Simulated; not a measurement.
Values are calculated unless marked as measured or tabulated.
Task: Species: Es LXXXIII. Configuration: [Ne] 3s2 3p5. Code: a radial shooting solver on a logarithmic mesh with Libxc functionals. Model: Dirac Kohn-Sham, LDA (Slater exchange, Perdew-Wang correlation), spin-unpolarised, spherical densities, finite nucleus; open shells fill j = l - 1/2 first; Fermi nuclear charge, rms radius 5.85 fm (estimated from 0.836 A^(1/3) + 0.57 fm). Some entries of the table are withheld. Estimate them.

orbital  occ.  eigenvalue (eV)  <1/r> (bohr^-1)  <r^2> (bohr^2)
1s1/2       2        -146262.6              (1)       0.0002117
2s1/2       2        -34146.27            36.46        0.003028
2p1/2       2        -33389.01            36.46        0.002041
2p3/2       4        -27754.35            25.05        0.003149
3s1/2       2        -13487.28            14.03         0.01782
3p1/2       2        -13200.86            13.96             (2)
3p3/2       3        -11679.40            10.82             (3)

Result: 
(1) 1s1/2 <1/r> (bohr^-1): 140.4
(2) 3p1/2 <r^2> (bohr^2): 0.01562
(3) 3p3/2 <r^2> (bohr^2): 0.02027

Run time: the calculation behind this needed 0.06 s (wall time) on one thread (processor not recorded).
